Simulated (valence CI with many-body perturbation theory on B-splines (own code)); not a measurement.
# Which ion has this spectrum?

A relativistic CI+MBPT calculation for an atom or ion with 5 electrons gives these levels (eV):

```tsv
J	Parity	E	g
1/2	odd	0	0.56
1/2	even	478	1.92
3/2	odd	6541	1.26
3/2	even	6875	1.58
5/2	even	6916	1.25
3/2	even	7041	0.94
1/2	even	7043	1.28
3/2	odd	7525	1.27
5/2	even	13438	1.39
1/2	even	13611	1.89
3/2	even	13612	1.14
3/2	odd	13982	1.40
5/2	odd	13999	1.12
1/2	odd	14097	0.56
```

The energies are calculated, and their last digits are not significant.

Question: Which is it?
A. Fm95+
B. Rf99+
C. Md96+
D. Lr98+

Answer: C. Md96+, ground level (2s^2 2p1/2) J=1/2.

The calculation behind this took 2.4 min (wall time) on one thread of Intel Xeon Platinum 8259CL (Skylake/Cascade Lake). The host was shared with other jobs.
